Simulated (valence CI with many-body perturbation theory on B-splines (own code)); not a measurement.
## Level structure of Md XCV

Calculated by configuration interaction combined with many-body perturbation theory (CI+MBPT): five valence electrons over a frozen Dirac-Fock core [He], a basis of 11 s, 11 p, 10 d, 8 f, 5 g, 2 h functions for each j, with the one-electron correlation potential Σ1 (screened to all orders), the two-electron term Σ2, the three-electron term Σ3, Breit, model QED; selected single and double excitations, second order for the rest, scaled by the run's own slope (own B-spline code, finite nucleus).

No measured spectrum was set against this ion. As an estimate, large intervals hold to a few tenths of a per cent, small ones and those within an open d or f shell to about a per cent. Among the levels kept, up to 7700 cm⁻¹ of a level comes from second order outside the variational space, and about a tenth of that is noise between levels of different J, which matters for small intervals.

Levels 91 to 135 of 135, with energies above the lowest level, (2s^2 2p1/2^2 2p3/2) J=3/2. "Leading %" is the weight of the configuration and term that name the level; weights of strongly mixed levels are sums over their largest components and can fall short. In the jj column 3d3/2^4 stands for four electrons in 3d with j = 3/2.

| No. | Configuration | Term | J | E (× 10³ cm⁻¹) | Leading % | Leading jj | g |
| --- | --- | --- | --- | --- | --- | --- | --- |
| 91 | 2s2 2p2 5d | 2D | 3/2 | 220930 | 44 | 2s^2 2p1/2^2 5d3/2 (100 %) | 0.788 |
| 92 | 2s2 2p2 5d | 2D | 5/2 | 221690 | 38 | 2s^2 2p1/2^2 5d5/2 (100 %) | 1.190 |
| 93 | 2s2 2p2 5f | 2F° | 5/2 | 221780 | 43 | 2s^2 2p1/2^2 5f5/2 (100 %) | 0.847 |
| 94 | 2s2 2p2 5f | 2F° | 7/2 | 222110 | 38 | 2s^2 2p1/2^2 5f7/2 (100 %) | 1.133 |
| 95 | 2s2 2p2 5g | 2G | 7/2 | 222120 | 42 | 2s^2 2p1/2^2 5g7/2 (100 %) | 0.879 |
| 96 | 2s2 2p2 5g | 2G | 9/2 | 222320 | 39 | 2s^2 2p1/2^2 5g9/2 (100 %) | 1.102 |
| 97 | 2s2 2p2 6s | 4P | 1/2 | 231590 | 45 | 2s^2 2p1/2^2 6s (100 %) | 1.993 |
| 98 | 2s2 2p2 6p | 2P° | 1/2 | 231740 | 48 | 2s^2 2p1/2^2 6p1/2 (100 %) | 0.656 |
| 99 | 2s2 2p2 3s | 4P | 5/2 | 232750 | 66 | 2s^2 2p3/2^2 3s (99 %) | 1.401 |
| 100 | 2s2 2p2 3s | 2P | 3/2 | 232890 | 55 | 2s^2 2p3/2^2 3s (99 %) | 1.123 |
| 101 | 2s2 2p2 6p | 2P° | 3/2 | 233540 | 36 | 2s^2 2p1/2^2 6p3/2 (100 %) | 1.327 |
| 102 | 2s2 2p2 3s | 2S | 1/2 | 233630 | 66 | 2s^2 2p3/2^2 3s (99 %) | 1.958 |
| 103 | 2s2 2p2 6d | 2D | 3/2 | 233640 | 44 | 2s^2 2p1/2^2 6d3/2 (100 %) | 0.792 |
| 104 | 2s2 2p2 6d | 2D | 5/2 | 234080 | 38 | 2s^2 2p1/2^2 6d5/2 (100 %) | 1.194 |
| 105 | 2s2 2p2 6f | 2F° | 5/2 | 234130 | 43 | 2s^2 2p1/2^2 6f5/2 (100 %) | 0.850 |
| 106 | 2s2 2p2 6f | 2F° | 7/2 | 234330 | 38 | 2s^2 2p1/2^2 6f7/2 (100 %) | 1.136 |
| 107 | 2s2 2p2 6g | 2G | 7/2 | 234340 | 42 | 2s^2 2p1/2^2 6g7/2 (100 %) | 0.882 |
| 108 | 2s2 2p2 3p | 2D° | 5/2 | 234390 | 37 | 2s^2 2p3/2^2 3p1/2 (98 %) | 1.136 |
| 109 | 2s2 2p2 3p | 4P° | 3/2 | 234400 | 28 | 2s^2 2p3/2^2 3p1/2 (98 %) | 1.391 |
| 110 | 2s2 2p2 6g | 2G | 9/2 | 234450 | 39 | 2s^2 2p1/2^2 6g9/2 (100 %) | 1.105 |
| 111 | 2s2 2p2 6h | 2H° | 9/2 | 234450 | 42 | 2s^2 2p1/2^2 6h9/2 (100 %) | 0.902 |
| 112 | 2s2 2p2 6h | 2H° | 11/2 | 234520 | 39 | 2s^2 2p1/2^2 6h11/2 (100 %) | 1.084 |
| 113 | 2s2 2p2 3p | 2P° | 1/2 | 235210 | 73 | 2s^2 2p3/2^2 3p1/2 (98 %) | 0.624 |
| 114 | 2s 2p3 3s | 6S° | 5/2 | 236020 | 50 | 2s 2p1/2 2p3/2^2 3s (100 %) | 1.611 |
| 115 | 2s 2p3 3s | 4D° | 7/2 | 236360 | 100 | 2s 2p1/2 2p3/2^2 3s (100 %) | 1.353 |
| 116 | 2s 2p3 3s | 4S° | 3/2 | 236420 | 49 | 2s 2p1/2 2p3/2^2 3s (99 %) | 1.443 |
| 117 | 2s 2p3 3s | 2D° | 5/2 | 236750 | 76 | 2s 2p1/2 2p3/2^2 3s (100 %) | 1.164 |
| 118 | 2s 2p3 3p | 6P | 3/2 | 237450 | 41 | 2s 2p1/2 2p3/2^2 3p1/2 (100 %) | 1.699 |
| 119 | 2s 2p3 3s | 4P° | 1/2 | 237460 | 86 | 2s 2p1/2 2p3/2^2 3s (100 %) | 2.335 |
| 120 | 2s 2p3 3p | 4F | 5/2 | 237540 | 29 | 2s 2p1/2 2p3/2^2 3p1/2 (100 %) | 1.298 |
| 121 | 2s 2p3 3s | 4P° | 3/2 | 237740 | 54 | 2s 2p1/2 2p3/2^2 3s (100 %) | 1.465 |
| 122 | 2s 2p3 3s | 2S° | 1/2 | 237760 | 55 | 2s 2p1/2 2p3/2^2 3s (100 %) | 1.056 |
| 123 | 2s 2p3 3s | 2D° | 3/2 | 237760 | 85 | 2s 2p1/2 2p3/2^2 3s (100 %) | 0.879 |
| 124 | 2s 2p3 3p | 2F | 7/2 | 237770 | 44 | 2s 2p1/2 2p3/2^2 3p1/2 (100 %) | 1.163 |
| 125 | 2s 2p3 3s | 4S° | 3/2 | 237870 | 49 | 2s 2p1/2 2p3/2^2 3s (100 %) | 1.437 |
| 126 | 2s 2p3 3s | 2D° | 5/2 | 237880 | 86 | 2s 2p1/2 2p3/2^2 3s (100 %) | 1.176 |
| 127 | 2s 2p3 3s | 2P° | 1/2 | 238200 | 97 | 2s 2p1/2 2p3/2^2 3s (99 %) | 0.607 |
| 128 | 2s 2p3 3p | 4P | 5/2 | 238440 | 50 | 2s 2p1/2 2p3/2^2 3p1/2 (100 %) | 1.378 |
| 129 | 2s 2p3 3p | 4D | 1/2 | 238840 | 72 | 2s 2p1/2 2p3/2^2 3p1/2 (100 %) | 0.219 |
| 130 | 2s 2p3 3p | 4P | 1/2 | 239040 | 52 | 2s 2p1/2 2p3/2^2 3p1/2 (100 %) | 1.503 |
| 131 | 2s 2p3 3p | 2P | 3/2 | 239040 | 29 | 2s 2p1/2 2p3/2^2 3p1/2 (100 %) | 1.003 |
| 132 | 2s 2p3 3p | 2F | 5/2 | 239060 | 62 | 2s 2p1/2 2p3/2^2 3p1/2 (100 %) | 0.935 |
| 133 | 2s 2p3 3p | 2D | 3/2 | 239100 | 37 | 2s 2p1/2 2p3/2^2 3p1/2 (100 %) | 1.028 |
| 134 | 2s 2p3 3p | 2P | 3/2 | 239800 | 39 | 2s 2p1/2 2p3/2^2 3p1/2 (99 %) | 1.140 |
| 135 | 2s 2p3 3p | 4P | 1/2 | 239810 | 42 | 2s 2p1/2 2p3/2^2 3p1/2 (100 %) | 1.834 |

Where two levels of one J and parity lie close, their mixing, g and order are uncertain.

Time and hardware: a run of the calculation behind this took 2 min of wall time on one thread of Arm Neoverse V1. The host was shared, so the time is rough.
